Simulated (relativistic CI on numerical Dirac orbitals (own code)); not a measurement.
## Sensitivity of the levels of Rn XVI to α and to the nuclear radius

Calculated at this level of theory: Dirac-Coulomb-Breit CI, separate exchange-only KLI orbitals for each configuration, derivatives by finite differences, unscaled Slater integrals, QED left out (own radial code, finite nucleus).

Configuration list (outside the closed core [Kr] 4d10 4f14): 5s2 5p6 5d3, 5s2 5p6 5d2 5f, 5s2 5p5 5d4, 5s2 5p6 5d2 6s, 5s2 5p6 5d 5f2, 5s2 5p6 5d2 6p, 5s2 5p6 5d 6s2, 5s 5p6 5d4. Levels of other configurations are missing.

With x = (α/α₀)² − 1 an excitation energy changes as ω = ω₀ + qx; K = 2q/ω₀ is the relative enhancement. Terms are leading LS components, so labels can repeat. The field-shift factor is F = δν/δ⟨r²⟩ for the transition from the lowest level.

Lowest level 5s2 5p6 5d3 4F_3/2.

```csv
Level,ω₀ (cm⁻¹),q (cm⁻¹),F (GHz/fm²)
5s2 5p6 5d3 4F_5/2,34841,43740,3.67
5s2 5p6 5d3 4P_3/2,45588,40010,3.47
5s2 5p6 5d3 4F_7/2,49434,48270,4.19
5s2 5p6 5d3 4P_1/2,52515,42460,3.55
5s2 5p6 5d3 2G_9/2,53302,44320,4.18
5s2 5p6 5d3 4P_5/2,79664,57820,4.64
5s2 5p6 5d3 2G_7/2,85936,84230,7.4
5s2 5p6 5d3 4F_9/2,91771,88650,8.15
5s2 5p6 5d3 4P_3/2,97348,87440,7.16
5s2 5p6 5d3 2P_1/2,101482,87740,8.6
5s2 5p6 5d3 2H_11/2,108633,88110,8.66
5s2 5p6 5d3 2D_5/2,109434,79650,5.96
5s2 5p6 5d3 2F_5/2,115704,89200,7.68
5s2 5p6 5d3 2F_7/2,121059,86310,7.77
5s2 5p6 5d3 2P_3/2,139559,107000,11.2
5s2 5p6 5d3 2G_9/2,140290,132200,11.9
5s2 5p6 5d3 2D_3/2,165593,115000,10.2
5s2 5p6 5d3 2D_5/2,177789,126800,12.5
5s2 5p6 5d2 6s 4F_3/2,595139,-185100,542
5s2 5p6 5d2 6s 4F_5/2,601083,-182700,536
5s2 5p5 5d4 4P°_3/2,623514,32980,20.7
5s2 5p6 5d2 6s 4P_1/2,630447,-179300,540
5s2 5p6 5d2 6s 4F_7/2,639816,-138700,546
```

At this charge energies of transitions that change n are usually good to better than 1 %, and those within a shell (Δn = 0) to a few per cent. Terms inside the open d or f shell come out 10 to 20 % too wide with unscaled integrals. Levels and lines within the n = 5 or 6 shells can be off by up to 10 % or somewhat more, and those that change n by about 2 %, since core polarisation is missing.

Problem. Which transition from the lowest level has the largest |K|?

Solution. 5s2 5p6 5d3 4F_5/2 at 34841 cm⁻¹, K = 2.51.
